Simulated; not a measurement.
Reactions of CH5BClGa, SMILES `B[CH](Cl)[GaH2]`.

Isolated molecules relaxed with PBE0-D4/def2-TZVP; ΔE leaves out vibrations. CBS: MP2 limit from def2 TZ/QZ plus the TZ coupled-cluster correction, frozen cores. This one scheme is used for every species. DFT in def2-TZVPP. For Ga outer-core shells are correlated without core-valence functions, which leaves a few kJ/mol of doubt a bond. Scalar relativity is left out up to krypton. One conformer a species, not always the lowest. Close contacts that the SMILES don't draw, and that count in the energies: Ga···Cl 2.52 Å in `B[CH](Cl)[GaH2]`; Ga···S 2.62 Å in `S[CH2][GaH2]`; Cl···B 2.13 Å in `BC(Cl)CC`; Ga···S 2.70 Å in `N[SiH](S)[GaH2]`.

| reaction | ωB97X-V (kJ/mol) | MP2/CBS(def2) (kJ/mol) | ωB97M-V (kJ/mol) | CCSD/CBS(def2) (kJ/mol) |
| --- | --- | --- | --- | --- |
| `B[CH](Cl)[GaH2]` + `CCCS` → `S[CH2][GaH2]` + `BC(Cl)CC` | 21 | 20 | 22 | 23 |
| `B[CH](Cl)[GaH2]` + `CNC` → `C[N](C)[GaH2]` + `BCCl` | -22 | -16 | -13 | -22 |
| `B[CH](Cl)[GaH2]` + `N[SiH2]S` → `N[SiH](S)[GaH2]` + `BCCl` | 19 | 32 | 23 | 23 |
| `B[CH](Cl)[GaH2]` + H–F → `BC(F)Cl` + `[GaH3]` | 99 | 143 | 105 | 126 |
| `B[CH](Cl)[GaH2]` + `C=CF` → `BC(Cl)C(=C)F` + `[GaH3]` | 45 | 58 | 48 | 58 |
| `B[CH](Cl)[GaH2]` + `C=CC` → `C=C[CH2][GaH2]` + `BCCl` | 41 | 40 | 45 | 41 |
| `B[CH](Cl)[GaH2]` + NH₃ → `[NH2][GaH2]` + `BCCl` | -23 | -9 | -13 | -20 |
| `B[CH](Cl)[GaH2]` + H₂S → `[SH][GaH2]` + `BCCl` | -71 | -58 | -63 | -68 |

Problem. Give the CCSD(T)/CBS values in the same order. (Estimate.)

Solution. Computed: 21, -17, 25, 129, 58, 43, -11, -60 kJ/mol.

Largest T1 diagnostic: 0.015, for `C[N](C)[GaH2]`.

Wall times of runs on species here (2 to 13 atoms): PBE0-D4/def2-TZVPP single point (20 runs), 0.15 to 13 s each on 2 to 4 threads; PBE0-D4/def2-TZVP vibrational analysis (17 runs), 1.2 s to 4.1 min each on 2 to 4 threads, plus one NVIDIA H100 GPU for one of the runs. They ran on various AMD EPYC, Arm Neoverse and Intel Xeon processors (where recorded). Some hosts and some GPUs were shared, and the program was a development build.
